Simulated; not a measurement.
# Nudged elastic band run: C$_{4}$H$_{13}$Al

input.yaml

```yaml
crystal:
  periodic: [false, false, false]
  atoms:
    - { symbol: Al, position_ang: [-0.048652, -0.042519, 0.253915] }
    - { symbol: C, position_ang: [0.009931, 0.071589, 2.219202] }
    - { symbol: H, position_ang: [-0.953505, -0.232648, 2.674927] }
    - { symbol: H, position_ang: [0.771009, -0.628802, 2.622676] }
    - { symbol: C, position_ang: [0.365283, 1.494915, 2.645215] }
    - { symbol: H, position_ang: [0.464841, 1.606222, 3.743822] }
    - { symbol: H, position_ang: [1.326662, 1.828853, 2.206016] }
    - { symbol: H, position_ang: [-0.401775, 2.227579, 2.324931] }
    - { symbol: C, position_ang: [1.644694, 0.123341, -0.718507] }
    - { symbol: H, position_ang: [2.08428, -0.867127, -0.947547] }
    - { symbol: H, position_ang: [1.52717, 0.646412, -1.685596] }
    - { symbol: H, position_ang: [2.403874, 0.674806, -0.132041] }
    - { symbol: C, position_ang: [-1.748957, -0.009467, -0.717933] }
    - { symbol: H, position_ang: [-2.58215, -0.464016, -0.150472] }
    - { symbol: H, position_ang: [-2.045772, 1.036764, -0.930683] }
    - { symbol: H, position_ang: [-1.688239, -0.515533, -1.699953] }
    - { symbol: H, position_ang: [-0.298188, -2.296912, 0.065563] }
    - { symbol: H, position_ang: [0.012391, -2.207255, 0.770668] }
basis:
  gaussian: { orbitals: "6-31G*" }
hamiltonian:
  xc: lda
neb:
  order_check: false
  images: 5
  f_tol: 0.05
  max_iterations: 60
  final_atoms:
    - { symbol: Al, position_ang: [0.06652298, -0.92361976, -0.2376138] }
    - { symbol: C, position_ang: [-0.02944979, -0.11158475, 2.29884912] }
    - { symbol: H, position_ang: [-0.07899092, -0.5553791, 3.31043204] }
    - { symbol: H, position_ang: [0.89719026, -0.53292337, 1.84730325] }
    - { symbol: C, position_ang: [0.00055829, 1.39926278, 2.31014789] }
    - { symbol: H, position_ang: [0.87905975, 1.78060376, 2.86071764] }
    - { symbol: H, position_ang: [0.05070828, 1.80668546, 1.28222931] }
    - { symbol: H, position_ang: [-0.90335096, 1.81697231, 2.78856035] }
    - { symbol: C, position_ang: [1.79933764, -0.07980967, -0.57831876] }
    - { symbol: H, position_ang: [2.04305997, -0.12255873, -1.65929646] }
    - { symbol: H, position_ang: [1.812296, 0.99160348, -0.29813964] }
    - { symbol: H, position_ang: [2.6300121, -0.58151303, -0.04669464] }
    - { symbol: C, position_ang: [-1.5936808, -0.00781715, -0.72419125] }
    - { symbol: H, position_ang: [-2.48894815, -0.48392147, -0.28221477] }
    - { symbol: H, position_ang: [-1.59159379, 1.05812287, -0.42473494] }
    - { symbol: H, position_ang: [-1.73561546, -0.02207251, -1.82327084] }
    - { symbol: H, position_ang: [0.01813171, -2.48993873, 0.14741495] }
    - { symbol: H, position_ang: [-0.93235011, -0.49591039, 1.77302356] }
  initial_path:
    images:
      - { positions_ang: [[-0.048652, -0.042519, 0.253915], [0.009931, 0.071589, 2.219202], [-0.953505, -0.232648, 2.674927], [0.771009, -0.628802, 2.622676], [0.365283, 1.494915, 2.645215], [0.464841, 1.606222, 3.743822], [1.326662, 1.828853, 2.206016], [-0.401775, 2.227579, 2.324931], [1.644694, 0.123341, -0.718507], [2.08428, -0.867127, -0.947547], [1.52717, 0.646412, -1.685596], [2.403874, 0.674806, -0.132041], [-1.748957, -0.009467, -0.717933], [-2.58215, -0.464016, -0.150472], [-2.045772, 1.036764, -0.930683], [-1.688239, -0.515533, -1.699953], [-0.298188, -2.296912, 0.065563], [0.012391, -2.207255, 0.770668]] }
      - { positions_ang: [[-0.03275249, -0.03138111, 0.16991086], [0.00698717, 0.05493806, 2.25336733], [-0.96864848, -0.24847788, 2.68232291], [0.76976015, -0.64800163, 2.64876247], [0.35109189, 1.4714572, 2.70023235], [0.61707919, 1.52548501, 3.74348848], [1.18550515, 1.87378456, 2.14825777], [-0.47500272, 2.14242252, 2.55407558], [1.664519, 0.07342579, -0.80715935], [2.06652819, -0.93661313, -1.01205292], [1.54080116, 0.58725395, -1.779862], [2.4277905, 0.62239471, -0.22152842], [-1.7352444, -0.01228127, -0.80580769], [-2.47814013, -0.62397516, -0.34683742], [-2.1337036, 0.98026308, -0.84956458], [-1.62781227, -0.33770993, -1.82417067], [-0.27978133, -2.1144686, 0.24761966], [-0.05607996, -1.93231416, 1.04314863]] }
      - { positions_ang: [[-0.01685299, -0.02024322, 0.08590672], [0.00404333, 0.03828713, 2.28753266], [-0.98379196, -0.26430777, 2.68971882], [0.76851131, -0.66720126, 2.67484894], [0.33690077, 1.44799941, 2.75524971], [0.76931737, 1.44474802, 3.74315497], [1.04434829, 1.91871611, 2.09049954], [-0.54823043, 2.05726604, 2.78322016], [1.68434399, 0.02351058, -0.8958117], [2.04877637, -1.00609927, -1.07655884], [1.55443231, 0.5280959, -1.87412799], [2.45170701, 0.56998342, -0.31101584], [-1.7215318, -0.01509555, -0.89368238], [-2.37413026, -0.78393431, -0.54320284], [-2.2216352, 0.92376216, -0.76844616], [-1.56738555, -0.15988686, -1.94838834], [-0.26137466, -1.9320252, 0.42967631], [-0.12455092, -1.65737331, 1.31562927]] }
      - { positions_ang: [[-0.00095348, -0.00910533, 0.00190258], [0.0010995, 0.02163619, 2.32169799], [-0.99893544, -0.28013765, 2.69711473], [0.76726246, -0.68640089, 2.7009354], [0.32270966, 1.42454161, 2.81026706], [0.92155556, 1.36401103, 3.74282145], [0.90319144, 1.96364767, 2.03274132], [-0.62145815, 1.97210956, 3.01236475], [1.70416899, -0.02640463, -0.98446405], [2.03102456, -1.0755854, -1.14106476], [1.56806347, 0.46893784, -1.96839399], [2.47562351, 0.51757213, -0.40050326], [-1.7078192, -0.01790982, -0.98155707], [-2.27012039, -0.94389347, -0.73956826], [-2.30956681, 0.86726124, -0.68732773], [-1.50695882, 0.01793621, -2.07260601], [-0.24296799, -1.74958181, 0.61173297], [-0.19302187, -1.38243247, 1.5881099]] }
      - { positions_ang: [[0.02153867, -0.31394348, -0.07793621], [-0.0090836, -0.02277079, 2.3140817], [-0.69228726, -0.3718848, 2.90155383], [0.81057173, -0.63524172, 2.41639135], [0.21532587, 1.41611533, 2.64356067], [0.90739029, 1.50287527, 3.44878685], [0.61903038, 1.91132693, 1.78257065], [-0.71542242, 1.92039714, 2.93776328], [1.73589187, -0.04420631, -0.84908229], [2.03503637, -0.75790985, -1.31380866], [1.64947431, 0.64315972, -1.41164254], [2.52708638, 0.15121041, -0.28256706], [-1.66977307, -0.0145456, -0.89576847], [-2.34306298, -0.79056947, -0.5871171], [-2.07024247, 0.93088179, -0.5997968], [-1.5831777, 0.00459997, -1.98949429], [-0.15593476, -1.99636745, 0.45696029], [-0.43946462, -1.08692511, 1.64974779]] }
      - { positions_ang: [[0.04403083, -0.61878162, -0.15777501], [-0.0192667, -0.06717777, 2.30646541], [-0.38563909, -0.46363195, 3.10599293], [0.853881, -0.58408254, 2.1318473], [0.10794208, 1.40768906, 2.47685428], [0.89322502, 1.64173952, 3.15475224], [0.33486933, 1.8590062, 1.53239998], [-0.80938669, 1.86868473, 2.86316182], [1.76761475, -0.06200799, -0.71370052], [2.03904817, -0.44023429, -1.48655256], [1.73088516, 0.8173816, -0.85489109], [2.57854924, -0.21515131, -0.16463085], [-1.63172694, -0.01118137, -0.80997986], [-2.41600556, -0.63724547, -0.43466593], [-1.83091813, 0.99450233, -0.51226587], [-1.65939658, -0.00873627, -1.90638257], [-0.06890153, -2.24315309, 0.30218762], [-0.68590736, -0.79141775, 1.71138567]] }
      - { positions_ang: [[0.06652298, -0.92361976, -0.2376138], [-0.02944979, -0.11158475, 2.29884912], [-0.07899092, -0.5553791, 3.31043204], [0.89719026, -0.53292337, 1.84730325], [0.00055829, 1.39926278, 2.31014789], [0.87905975, 1.78060376, 2.86071764], [0.05070828, 1.80668546, 1.28222931], [-0.90335096, 1.81697231, 2.78856035], [1.79933764, -0.07980967, -0.57831876], [2.04305997, -0.12255873, -1.65929646], [1.812296, 0.99160348, -0.29813964], [2.6300121, -0.58151303, -0.04669464], [-1.5936808, -0.00781715, -0.72419125], [-2.48894815, -0.48392147, -0.28221477], [-1.59159379, 1.05812287, -0.42473494], [-1.73561546, -0.02207251, -1.82327084], [0.01813171, -2.48993873, 0.14741495], [-0.93235011, -0.49591039, 1.77302356]] }
```

Run as:

```bash
$ dft run input.yaml --threads 2 --pin off --max-ram 3072MiB --backend cpu --events-out ev --progress --plain --runs-dir out
```

Output, in part (warnings, iteration lines, the closing report on the highest movable image, with atoms numbered from 0):

```
NEB end point (image 0): max|allowed force component| = 8.885e-3 eV/Å (the criterion of neb.relax_end_points is 1.000e-2)
NEB end point (image 6): max|allowed force component| = 2.565e-2 eV/Å (the criterion of neb.relax_end_points is 1.000e-2)
NEB iter   1: max|band force component| = 1.236e1 eV/Å  barrier→ = 4.6805 eV  barrier← = 5.2789 eV  Δτ_max = 0.2000 Å  (198 SCF iters)
NEB iter   2: max|band force component| = 2.577e0 eV/Å  barrier→ = 1.0529 eV  barrier← = 1.6513 eV  Δτ_max = 0.2000 Å  (144 SCF iters)
NEB iter   3: max|band force component| = 1.488e0 eV/Å  barrier→ = 1.0443 eV  barrier← = 1.6427 eV  Δτ_max = 0.2000 Å  (135 SCF iters)
NEB iter   4: max|band force component| = 1.330e0 eV/Å  barrier→ = 1.0459 eV  barrier← = 1.6443 eV  Δτ_max = 0.1996 Å  (136 SCF iters)
NEB iter   5: max|band force component| = 5.127e-1 eV/Å  barrier→ = 0.8445 eV  barrier← = 1.4429 eV  Δτ_max = 0.1985 Å  (137 SCF iters)
NEB iter   6: max|band force component| = 3.611e-1 eV/Å  barrier→ = 0.7186 eV  barrier← = 1.3170 eV  CI = image 3  Δτ_max = 0.1989 Å  (135 SCF iters)
NEB iter   7: max|band force component| = 4.223e-1 eV/Å  barrier→ = 0.7035 eV  barrier← = 1.3019 eV  CI = image 3  Δτ_max = 0.1003 Å  (134 SCF iters)
NEB iter   8: max|band force component| = 2.754e-1 eV/Å  barrier→ = 0.6801 eV  barrier← = 1.2785 eV  CI = image 3  Δτ_max = 0.1943 Å  (136 SCF iters)
NEB iter   9: max|band force component| = 1.702e-1 eV/Å  barrier→ = 0.6576 eV  barrier← = 1.2560 eV  CI = image 3  Δτ_max = 0.0924 Å  (136 SCF iters)
NEB iter  10: max|band force component| = 1.191e-1 eV/Å  barrier→ = 0.6511 eV  barrier← = 1.2495 eV  CI = image 3  Δτ_max = 0.1976 Å  (138 SCF iters)
NEB iter  11: max|band force component| = 9.015e-2 eV/Å  barrier→ = 0.6453 eV  barrier← = 1.2437 eV  CI = image 3  Δτ_max = 0.1179 Å  (134 SCF iters)
NEB iter  12: max|band force component| = 1.098e-1 eV/Å  barrier→ = 0.6424 eV  barrier← = 1.2408 eV  CI = image 3  Δτ_max = 0.0594 Å  (135 SCF iters)
NEB iter  13: max|band force component| = 5.956e-2 eV/Å  barrier→ = 0.6405 eV  barrier← = 1.2389 eV  CI = image 3  Δτ_max = 0.1180 Å  (135 SCF iters)
NEB iter  14: max|band force component| = 4.483e-2 eV/Å  barrier→ = 0.6372 eV  barrier← = 1.2356 eV  CI = image 3  Δτ_max = 0.1179 Å  (134 SCF iters)
NEB iter  15: max|band force component| = 7.145e-2 eV/Å  barrier→ = 0.6342 eV  barrier← = 1.2326 eV  CI = image 3  Δτ_max = 0.0592 Å  (27 SCF iters)
NEB iter  16: max|band force component| = 7.667e-2 eV/Å  barrier→ = 0.6328 eV  barrier← = 1.2312 eV  CI = image 3  Δτ_max = 0.1181 Å  (135 SCF iters)
NEB iter  17: max|band force component| = 8.352e-2 eV/Å  barrier→ = 0.6304 eV  barrier← = 1.2288 eV  CI = image 3  Δτ_max = 0.1188 Å  (136 SCF iters)
NEB iter  18: max|band force component| = 1.491e-1 eV/Å  barrier→ = 0.6292 eV  barrier← = 1.2276 eV  CI = image 3  Δτ_max = 0.0592 Å  (135 SCF iters)
NEB iter  19: max|band force component| = 8.123e-2 eV/Å  barrier→ = 0.6283 eV  barrier← = 1.2267 eV  CI = image 3  Δτ_max = 0.1178 Å  (138 SCF iters)
NEB iter  20: max|band force component| = 3.958e-2 eV/Å  barrier→ = 0.6277 eV  barrier← = 1.2261 eV  CI = image 3  Δτ_max = 0.0000 Å  (285 SCF iters)
Total energy: -10883.88427947 eV, -399.9753699090 hartree
Atom 0 at     0.037713    -0.384399     0.067954 Å, force     0.018213     0.002518    -0.003913 eV/Å
Atom 1 at     0.174596    -0.158987     2.180690 Å, force    -0.002772     0.013194    -0.002414 eV/Å
Atom 2 at    -0.521179    -0.599166     2.923415 Å, force     0.001777     0.000113     0.004753 eV/Å
Atom 3 at     1.201277    -0.390054     2.527077 Å, force     0.000401    -0.002130    -0.004794 eV/Å
Atom 4 at    -0.042871     1.356364     2.153388 Å, force    -0.004333    -0.009058     0.002866 eV/Å
Atom 5 at     0.118213     1.814821     3.150120 Å, force    -0.000340     0.000465     0.000028 eV/Å
Atom 6 at     0.656246     1.865022     1.457444 Å, force    -0.000908     0.000763    -0.001319 eV/Å
Atom 7 at    -1.069781     1.619185     1.835603 Å, force     0.000252    -0.000082     0.000542 eV/Å
Atom 8 at     1.825277    -0.123542    -0.657221 Å, force    -0.039688    -0.005156     0.013604 eV/Å
Atom 9 at     1.883260    -0.386473    -1.728751 Å, force     0.010184     0.000818    -0.004000 eV/Å
Atom 10 at     2.146967     0.930952    -0.562624 Å, force     0.007637     0.000502    -0.002575 eV/Å
Atom 11 at     2.562879    -0.746008    -0.118730 Å, force     0.009035    -0.000184    -0.003590 eV/Å
Atom 12 at    -1.709619     0.200445    -0.555352 Å, force     0.000292     0.001504    -0.001919 eV/Å
Atom 13 at    -2.503018    -0.128976     0.141688 Å, force     0.001542    -0.000918    -0.000129 eV/Å
Atom 14 at    -1.767720     1.303284    -0.624974 Å, force     0.000329    -0.000568     0.001222 eV/Å
Atom 15 at    -1.959131    -0.201669    -1.554016 Å, force     0.001350     0.000765     0.001547 eV/Å
Atom 16 at    -0.134441    -2.096341     0.542248 Å, force    -0.004293     0.000185     0.001637 eV/Å
Atom 17 at    -0.055773    -1.428257     1.366245 Å, force     0.001320    -0.002731    -0.001546 eV/Å
Dipole moment:     0.013672     0.131810     0.165610 e Å
```

It converged. The band force fell under the threshold earlier too, but the program's further tests of the path sent the band on. A structure lower than the first end lies on the path between it and the top, so the climb from that side starts below the end, which may itself be a saddle point or a shallow side well. A vibrational analysis at the climbing image gives one clearly imaginary mode, 1013i cm⁻¹: a first-order saddle point. The orbitals stay closed-shell, which can raise the energy where a bond breaks towards radicals; this wasn't checked here.

Final band (atoms are numbered from 1 in the order of the input):

| image | path coordinate (Å) | energy (kJ/mol) | Al1–C2 (Å) | H17–H18 (Å) | Al1–H17 (Å) |
| --- | --- | --- | --- | --- | --- |
| 0 | 0.00 | 0.0 | 1.97 | 0.78 | 2.28 |
| 1 | 1.59 | -0.8 | 1.97 | 0.78 | 2.26 |
| 2 | 3.18 | -0.4 | 1.97 | 0.78 | 2.25 |
| 3 | 4.77 | 60.6 | 2.13 | 1.06 | 1.78 |
| 4 | 5.96 | -49.3 | 2.79 | 2.12 | 1.62 |
| 5 | 7.14 | -55.2 | 2.76 | 2.52 | 1.61 |
| 6 | 8.32 | -57.7 | 2.67 | 2.74 | 1.61 |

The run took 7 min on 2 threads of Intel(R) Xeon(R) Processor @ 2.50GHz (Skylake/Cascade Lake) (shared host), peak memory 0.17 GiB.
